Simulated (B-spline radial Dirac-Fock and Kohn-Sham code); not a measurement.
Model: Dirac-Fock densities. Program: a B-spline atomic structure program.

**Question.** This computed X-ray form factor belongs to an atom or ion in its tabulated ground configuration. Which?

```csv
sin θ/λ (Å⁻¹),f₀
0.1,54.667
0.12,54.521
0.38,50.468
0.46,48.552
0.56,45.856
0.68,42.336
1.23,26.992
1.82,17.932
4.83,5.999
```

**Answer.** Fr³²⁺, with 55 electrons in [Kr] 4d10 4f9. f₀ tends to the number of electrons as s goes to zero, which the first rows give only roughly, and the rate of fall reflects the nuclear charge, 87.

**Question.** This computed X-ray form factor belongs to an atom or ion in its tabulated ground configuration. Which?

| sin θ/λ (Å⁻¹) | f₀ |
| --- | --- |
| 0.15 | 21.019 |
| 0.2 | 19.700 |
| 0.25 | 18.232 |
| 0.45 | 12.625 |
| 0.5 | 11.527 |
| 0.6 | 9.769 |
| 0.9 | 7.026 |
| 1 | 6.548 |
| 1.1 | 6.146 |

**Answer.** Fe³⁺, with 23 electrons in [Ar] 3d5. f₀ tends to the number of electrons as s goes to zero, which the first rows give only roughly, and the rate of fall reflects the nuclear charge, 26.

**Question.** This computed X-ray form factor belongs to an atom or ion in its tabulated ground configuration. Which?

```csv
sin θ/λ (Å⁻¹),f₀
0.05,21.851
0.06,21.787
0.08,21.623
0.34,16.607
0.43,14.439
0.66,10.029
0.81,8.282
1.25,5.962
1.55,5.008
```

**Answer.** Ni⁶⁺, with 22 electrons in [Ar] 3d4. f₀ tends to the number of electrons as s goes to zero, which the first rows give only roughly, and the rate of fall reflects the nuclear charge, 28.
